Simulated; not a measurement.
Reaction (redistribution): `[OH][Sn]([OH])([OH])[Br]` + `[Cl][Zn][Cl]` → `[OH][Sn]([OH])([OH])[Cl]` + `[Cl][Zn][Br]`

Program: an electronic-structure code. Geometries: PBE0-D4/def2-TZVP. ΔE: electronic, gas phase. CCSD(T)/CBS adds triple-zeta CCSD(T) − MP2 to the extrapolated MP2 energy (def2 sets, frozen cores). DFT in def2-TZVPP. HSE06 is defined as in plane-wave codes. def2 core potentials past Kr. For Br, Sn outer-core shells are correlated without core-valence functions, which leaves a few kJ/mol of doubt a bond. Scalar relativity is left out up to krypton. One conformer a species, not always the lowest.

`[OH][Sn]([OH])([OH])[Br]`:

Z-matrix (Å, degrees):
```
Sn
O 1 1.941
O 1 1.935 2 105.1
O 1 1.942 2 107.8 3 120.3
Br 1 2.452 2 114.2 3 -119.8
H 2 0.962 1 112.9 3 -149.1
H 3 0.962 1 111.3 2 3.7
H 4 0.961 1 112.8 2 139.1
```

`[Cl][Zn][Cl]`:

Cartesian coordinates in Å:
```
Cl 0.536 -0.446 1.964
Zn 0.000 0.000 0.000
Cl -0.536 0.445 -1.964
```

`[OH][Sn]([OH])([OH])[Cl]`:

Cartesian coordinates in Å:
```
O 1.358 -0.953 0.782
Sn -0.189 -0.137 -0.057
O -0.315 1.704 0.538
O -0.049 -0.054 -1.983
Cl -2.023 -1.414 0.507
H 1.182 -1.845 1.095
H 0.057 1.843 1.413
H -0.020 0.856 -2.295
```

`[Cl][Zn][Br]`:

Z-matrix (Å, degrees):
```
Zn
Cl 1 2.087
Br 1 2.221 2 180.0
```

Question: Is it downhill or uphill in electronic energy at CCSD(T)/CBS, and by how much? (An estimate is asked.)

Answer: the program gave: Nearly level: ΔE = -2.0 kJ/mol.

Question: What do these levels give: PBE-D4, r2SCAN-D4, B97M-V, r2SCAN0-D4, CAM-B3LYP-D4, BLYP, HSE06, CAM-B3LYP, RPA@PBE/def2-TZVPP, MP2/def2-SVP, MP2/def2-QZVPP, MP2/CBS(def2)? (Estimate.)

Answer: Computed: PBE-D4 -1.3, r2SCAN-D4 -1.9, B97M-V -2.8, r2SCAN0-D4 -3.2, CAM-B3LYP-D4 -3.0, BLYP -1.8, HSE06 -3.2, CAM-B3LYP -3.4, RPA@PBE/def2-TZVPP -2.2, MP2/def2-SVP -10.4, MP2/def2-QZVPP -1.1, MP2/CBS(def2) -1.0 kJ/mol.

Largest T1 diagnostic among the species: 0.014.

In def2-TZVPP, CCSD(T) changes the Hartree–Fock value by +4.7 kJ/mol (the triples alone add +0.5 kJ/mol) and MP2 by +5.7 kJ/mol. Leaving LDA and LC-ωPBE aside and taking each functional with its dispersion term where it has one, the values, not all of them listed here, spread over 2.5 kJ/mol, from BHLYP-D4 to BLYP-D4. At CCSD(T), def2-SVP lies −8.2 kJ/mol from the extrapolated value and def2-TZVPP −0.9 kJ/mol.

Wall times of runs on species here (3 to 8 atoms): BLYP-D4/def2-TZVPP single point (4 runs), 0.75 to 6.5 s each; PBE0-D4/def2-TZVPP single point (4 runs), 1.1 to 9.6 s each; B3LYP-D4/def2-TZVPP single point (4 runs), 1.6 to 14 s each; r2SCAN0-D4/def2-TZVPP single point (4 runs), 2.1 to 14 s each; PBE0-D4/def2-TZVP relaxation (4 runs), 3.9 s to 2.4 min each; CCSD(T)/def2-TZVPP single point (2 runs), 2.6 to 12 min each. They ran on 4 threads of AMD EPYC or Arm Neoverse V2. The hosts were shared, and the program was a development build.
